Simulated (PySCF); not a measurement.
Here is a job for PySCF.
```python
from pyscf import gto, scf, cc

mol = gto.M(
    atom='''
C    -1.021466    0.467068    0.140557
S     0.490583   -0.307596   -0.060362
H    -1.878390   -0.165556    0.030067
H    -1.101559    1.518340   -0.043332
H     1.259417    0.766349    0.135711
''',
    basis='6-31g*',
    charge=0,
    spin=1,
    verbose=3,
)

mf = scf.UHF(mol)
mf.kernel()

mycc = cc.CCSD(mf)
mycc.direct = True
mycc.kernel()
et = mycc.ccsd_t()
print('E(CCSD(T)) = %.10f' % (mycc.e_tot + et))
```

**Question.** What does this run give for the MP2 correlation energy, SCF-reference <S^2>?

**Answer.** 
```json
{
 "MP2 correlation energy": "-0.2356 Eh",
 "SCF-reference <S^2>": "0.764"
}
```

These values belong to the state on which the SCF converged, which isn't shown to be the lowest.
